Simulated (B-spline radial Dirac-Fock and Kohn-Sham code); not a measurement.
# Scattering functions of Rh⁵⁺

System: rhodium as Rh⁵⁺, configuration [Kr] 4d4, inside a Watson sphere of charge -5 and radius 1.6 Å (a model of the Madelung potential; inside it an electron's potential energy is raised by 45.0 eV).

Input file task.json (cfg lists n, l and occupation; rrms is the nuclear radius in fm):

```json
{"items": [{
  "Z": 45,
  "q": 5,
  "cfg": [[1, 0, 2], [2, 0, 2], [2, 1, 6], [3, 0, 2], [3, 1, 6], [3, 2, 10], [4, 0, 2], [4, 1, 6], [4, 2, 4]],
  "A": 103,
  "rrms": 4.4945,
  "watson": [-5, 1.6],
  "do": ["scatter"],
  "s": [0.0, 0.05, 0.1, 0.15, 0.2, 0.25, 0.3, 0.35, 0.4, 0.45, 0.5, 0.6, 0.7, 0.8, 0.9, 1.0, 1.1, 1.2, 1.4, 1.6, 1.8, 2.0, 2.5, 3.0, 3.5, 4.0, 5.0, 6.0],
  "pz": [0, 0.1, 0.2, 0.3, 0.4, 0.5, 0.6, 0.8, 1.0, 1.2, 1.4, 1.6, 1.8, 2.0, 2.5, 3.0, 4.0, 5.0, 7.0, 10.0, 15.0, 20.0, 30.0, 40.0, 60.0, 100.0],
  "hv_scatter": [1000, 2000, 17479.3, 20000, 30000, 50000, 200000, 500000]
}]}
```

Run with: `python xray_run.py task.json out`

These are calculated numbers from a B-spline atomic structure program; the model is relativistic Hartree-Fock (Dirac-Fock) wave functions, averaged over the configuration. f₀ is the Fourier transform of the spherical electron density, S the Waller-Hartree incoherent function, and s = sin θ/λ.

```csv
s (Å⁻¹),f₀,S
0,40.000,0.000
0.05,39.636,0.369
0.1,38.589,1.389
0.15,36.988,2.845
0.2,35.007,4.497
0.25,32.834,6.171
0.3,30.633,7.777
0.35,28.528,9.292
0.4,26.595,10.721
0.45,24.871,12.074
0.5,23.359,13.352
0.6,20.886,15.670
0.7,18.942,17.648
0.8,17.299,19.318
0.9,15.810,20.760
1,14.411,22.047
1.1,13.089,23.226
1.2,11.859,24.319
1.4,9.747,26.277
1.6,8.155,27.955
1.8,7.034,29.382
2,6.267,30.593
2.5,5.146,32.898
3,4.361,34.521
3.5,3.624,35.707
4,2.964,36.577
5,2.021,37.675
6,1.520,38.298
```

f₀ starts at the number of electrons, 40, and has fallen to half at s ≈ 0.65 Å⁻¹. The sum of ⟨r²⟩ over the electrons is 20.00 bohr².
